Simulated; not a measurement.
Reactions of CH5AlFN (`FC[NH][AlH2]`).

Program: an electronic-structure code. Geometries: PBE0-D4/def2-TZVP. ΔE: electronic, gas phase. CCSD(T)/CBS adds triple-zeta CCSD(T) − MP2 to the extrapolated MP2 energy (def2 sets, frozen cores). This one scheme is used for every species. For Ga outer-core shells are correlated without core-valence functions, which leaves a few kJ/mol of doubt a bond. Scalar relativity is left out up to krypton. Each species was taken in one conformer, which may not be the lowest.

Order these by ΔE at CCSD(T)/CBS, lowest first. (Estimate.)
A. `FC[NH][AlH2]` → `C[NH][AlH][F]`
B. `FC[NH][AlH2]` + `C=CO[SiH2]F` → `C=C[O][AlH2]` + `FCN[SiH2]F`
C. `FC[NH][AlH2]` → `[CH]F` + `[NH2][AlH2]`
D. `FC[NH][AlH2]` + `[OH][GaH2]` → `[AlH2][O][GaH2]` + `NCF`
E. `FC[NH][AlH2]` + `N[SiH2]O[SiH3]` → `[AlH2][NH][SiH2]O[SiH3]` + `NCF`
F. `FC[NH][AlH2]` + NH₃ → `NC[NH][AlH2]` + H–F

A (-57.0 kcal/mol), D (-14.3 kcal/mol), E (-3.6 kcal/mol), B (-0.9 kcal/mol), F (+1.3 kcal/mol), C (+86.6 kcal/mol).

Largest T1 diagnostic: 0.018, for `[CH]F`.

Wall times of runs on species here: PBE0-D4/def2-TZVP vibrational analysis (13 runs), 1.2 s to 3.2 min each. They ran on 2 to 4 threads of various AMD EPYC and Arm Neoverse processors (where recorded). Some shared hosts; development build.
